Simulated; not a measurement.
Values are calculated unless marked as measured or tabulated.
Polarisability of neutral protactinium, [Rn] 5f2 6d1 7s2, at imaginary frequency. Code: a radial shooting solver on a logarithmic mesh with Libxc functionals. Model: scalar-relativistic Kohn-Sham, LDA (Slater exchange, Perdew-Wang correlation), spin-unpolarised, spherical densities, finite nucleus; Fermi nuclear charge, rms radius 5.6995 fm. Response by self-consistent Sternheimer equations with the Hartree and adiabatic LDA kernel, the relativistic mass of each level held fixed and spin-orbit coupling left out.

| w (hartree) | alpha1(iw) (bohr^3) |
|---|---|
| 0.00266 | 156.5 |
| 0.0143 | 153.8 |
| 0.0360 | 142.2 |
| 0.0697 | 119.1 |
| 0.118 | 88.67 |
| 0.186 | 59.49 |
| 0.280 | 37.81 |
| 0.413 | 23.81 |
| 0.605 | 15.06 |
| 0.892 | 9.401 |
| 1.35 | 5.568 |
| 2.12 | 3.007 |
| 3.59 | 1.414 |
| 6.94 | 0.5148 |
| 17.5 | 0.1147 |

Static values: alpha1 = 156.9 bohr^3 (23.26 angstrom^3; uncoupled 3508). C6 = 2655, triple-dipole C9 = 285500 atomic units. One-pole (London) frequency 4 C6 / (3 alpha1^2) = 0.144 hartree, against 0.092 for minus the highest occupied eigenvalue. Recommended static value: 154 bohr^3 (Schwerdtfeger and Nagle, 2023 table).

Beside tabulated values, note that spin-unpolarised runs miss the spin-polarisation part of the exchange energy of open shells.

Timing: the run behind this took 2.3 s of wall time on one thread (processor not recorded).
